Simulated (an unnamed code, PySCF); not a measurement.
This unnamed-code input computes a BLYP/def2-TZVPD energy:

Unnamed-code input:
```yaml
crystal:
  periodic: [false, false, false]
  atoms:
    - {symbol: F, position_ang: [0.53220193, 0.61564674, -0.07009052]}
    - {symbol: H, position_ang: [0.09619833, 0.17871984, -0.90952633]}
    - {symbol: H, position_ang: [0.26272477, 0.23647941, 0.86225648]}
    - {symbol: F, position_ang: [-0.09754500, -0.26290312, 2.00853203]}
    - {symbol: H, position_ang: [0.23644486, 0.05854649, 2.82773869]}
    - {symbol: F, position_ang: [-0.46809945, -0.39142964, -1.93403716]}
    - {symbol: H, position_ang: [-0.29438533, -0.12557155, -2.82010798]}
basis:
  gaussian:
    orbitals: def2-TZVPD
hamiltonian:
  xc: {name: BLYP}
total_charge: 1
output: {forces: true}
```

Question: Write an input for the same energy in PySCF and say what it gives.

Answer: 
```python
from pyscf import gto, scf, dft

mol = gto.M(
    atom='''
    F     0.53220193    0.61564674   -0.07009052
    H     0.09619833    0.17871984   -0.90952633
    H     0.26272477    0.23647941    0.86225648
    F    -0.09754500   -0.26290312    2.00853203
    H     0.23644486    0.05854649    2.82773869
    F    -0.46809945   -0.39142964   -1.93403716
    H    -0.29438533   -0.12557155   -2.82010798
    ''',
    basis='def2-tzvpd',
    charge=1,
    spin=0,
    verbose=4,
)

mf = dft.RKS(mol, xc='blyp').density_fit(auxbasis='def2-universal-jkfit')
mf.grids.level = 3
mf.conv_tol = 1e-9
mf.max_cycle = 100
mf.max_memory = 1500
mf.kernel()
if not mf.converged:
    mf = mf.newton()
    mf.kernel(mf.make_rdm1())
mf.analyze()
```
It gives -301.73112 Eh, and the unnamed code -301.73102 Eh, a difference of 0.10 mEh, from the treatment of integrals and grids.

It need not be the lowest isomer of its formula.
